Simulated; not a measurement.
The program was given this input:
Input:
```yaml
crystal:
  periodic: [false, false, false]
  atoms:
    - {symbol: F, position_ang: [-0.00000000, -0.00000000, -1.21895791]}
    - {symbol: B, position_ang: [0.00000000, 0.00000000, 0.00000000]}
    - {symbol: F, position_ang: [0.00000000, 0.00000000, 1.21895791]}
basis:
  gaussian:
    orbitals: def2-TZVP
hamiltonian:
  xc: pbe
  dispersion: d3bjatm
total_charge: 1
```

Question: What does this run give for the total energy, number of basis functions?

Answer: 
| Item | Value |
|---|---|
| total energy | -6098.7899 eV |
| number of basis functions | 93 |
